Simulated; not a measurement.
`Cl[Si](Cl)(Cl)[TeH]` + `C#CC` → `C#CC[TeH]` + trichlorosilane  (formal exchange of groups at a Te–Si bond)

Program: an electronic-structure code. Geometries: PBE0-D4/def2-TZVP. ΔE: electronic, gas phase. CCSD(T)/CBS adds triple-zeta CCSD(T) − MP2 to the extrapolated MP2 energy (def2 sets, frozen cores). This one scheme is used for every species. DFT in def2-TZVPP. def2 core potentials past Kr. For Te outer-core shells are correlated without core-valence functions, which leaves a few kJ/mol of doubt a bond.

Problem. Is it downhill or uphill in electronic energy at CCSD(T)/CBS, and by how much? (Estimate.)

Solution. The program gave: Uphill: ΔE = +0.98 eV.

Problem. What do these levels give: ωB97M-V, B2PLYP, HF/def2-SVP, CCSD/def2-SVP, HF/def2-TZVPP, CCSD(T)/def2-TZVPP? (Estimate.)

Solution. Computed: ωB97M-V 1.00, B2PLYP 0.94, HF/def2-SVP 0.97, CCSD/def2-SVP 0.96, HF/def2-TZVPP 0.90, CCSD(T)/def2-TZVPP 0.91 eV.

Problem. What do rigid-rotor, harmonic-oscillator terms from PBE0-D4/def2-TZVP frequencies (298.15 K, 1 bar) make of the CCSD(T)/CBS value? (An estimate is asked.)

Solution. The calculation gave: ΔZPE = -0.04 eV, ΔH = +0.92 eV, ΔS = 2 J/(mol·K), ΔG = +0.91 eV.

Largest T1 diagnostic among the species: 0.011.

From BLYP to BHLYP (50 % exact exchange), in def2-TZVPP and without D4, ΔE moves by +0.05 eV. Leaving LDA and LC-ωPBE aside and taking each functional with its dispersion term where it has one, the values, not all of them listed here, spread over 0.12 eV, from B2PLYP to HSE06-D4. LDA lies +0.05 eV from PBE without D4.

Wall times of runs on species here (5 to 8 atoms): LC-wPBE/def2-TZVPP single point (3 runs), 0.75 to 2.6 s each on 2 to 4 threads; HSE06-D4/def2-TZVPP single point, 4.1 s on 4 threads; wB97M-V/def2-TZVPP single point (4 runs), 2.6 to 12 s each on 2 to 4 threads; PBE0-D4/def2-TZVP vibrational analysis (4 runs), 21 s to 2 min each on 2 to 4 threads. They ran on Arm Neoverse V1 or Arm Neoverse V2 (where recorded). Some hosts were shared with other jobs. The program was a development build.
